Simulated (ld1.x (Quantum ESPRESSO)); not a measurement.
## silver (Ag): ultrasoft pseudisation with PBEsol, non-relativistic reference atom.

```
Element                 : silver
Generator               : ld1.x (Quantum ESPRESSO) 7.5
Type                    : ultrasoft
Functional              : PBEsol
Relativity              : non-relativistic
Frozen core             : [Ar] 3d10 4s2
Valence charge          : 17
Reference configuration : 4p6 4d9 5s2 5p0
Partial waves           : 5s (bound): rcut 1.85, rcutus 2.35 bohr; 5s channel at 1.65 Ry: rcut 1.85, rcutus 2.35 bohr; 4p (bound): rcut 1.35, rcutus 1.70 bohr; 5p (bound, empty): rcut 1.35, rcutus 1.70 bohr; 4d (bound): rcut 0.85, rcutus 1.15 bohr; 4d channel at -0.35 Ry: rcut 0.85, rcutus 1.15 bohr
Local potential         : all-electron potential smoothed inside 1.05 bohr (lloc = -1)
Core correction         : none
Augmentation charge     : built from norm-conserving waves at rcut, not smoothed further
```

What the tests gave:

* Ghost test: ghost state, extra bound levels that the all-electron valence spectrum of the same l lacks: s at -657.6 eV (p not tested); a true bound ghost makes a file unfit for plane-wave use (spherical-Bessel basis up to 400 Ry, 20 bohr box)
* Configuration tests: test run stopped at test 5 of 7 (negative rho), 1 before it not solved; not counted: 4p6 4d9 5s1 5p1 (solver errors, printed error -2434 eV)
* Lowest eigenvalue of the overlap operator: -0.25 (p channel); it is negative, so in a basis up to 400 Ry S is not positive definite and the file is unfit for use

Note: ghost state, extra bound levels that the all-electron valence spectrum of the same l lacks: s at -657.6 eV (p not tested). A true bound ghost makes a file unfit for plane-wave use. Its overlap operator is not positive definite in a basis up to 400 Ry (lowest eigenvalue p -0.25), so the file is unfit for use: the generalised eigenproblem breaks down once the basis is large enough, and its test numbers describe a broken file.

Generation and tests took about 2.2 s on one core of a shared server CPU.
